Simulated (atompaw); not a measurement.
## Building the PAW (atompaw) potential for boron (PBE, non-relativistic).

atompaw 4.2.0.5 input, output lines left out:

```
B 5
GGA-PBE loggrid 1500 logderivrange -3 5 201
2 2 0 0 0 0
2 0 1.75
2 1 1.25
0 0 0
c
v
v
1
3.00 2.95 2.15 2.30
y
2.85
n
y
1.25
n
custom rrkj gramschmidtortho besselshape
2 0 troulliermartins
3.00
3.00
3.00
3.00
```

All-electron outer shells of the reference configuration (PBE, non-relativistic, ld1.x):

```tsv
shell	level (eV)	outermost node (bohr)	outermost maximum (bohr)
2s	-9.57	0.46	1.52
2p	-3.73	–	1.57
```

(1) Estimate the cutoffs (Ry, on a coarse ladder) from which the occupation-weighted sum of valence levels, in a spherical-Bessel basis at the reference potential, stays within 10 and 1 mRy of its value at 400 Ry.

(2) Does the potential have ghost states?

(3) Is the overlap operator S = 1 + Σ q|β⟩⟨β| positive definite (Bessel basis up to 400 Ry)?

Results:

(1) 6 Ry and 8 Ry.

(2) No extra level below or beside the all-electron valence levels (s, p, d, f tested).

(3) Yes: its lowest eigenvalue is 0.82 (p channel).

Time and hardware: the atompaw run behind this took 0.22 s on one thread (processor not recorded).
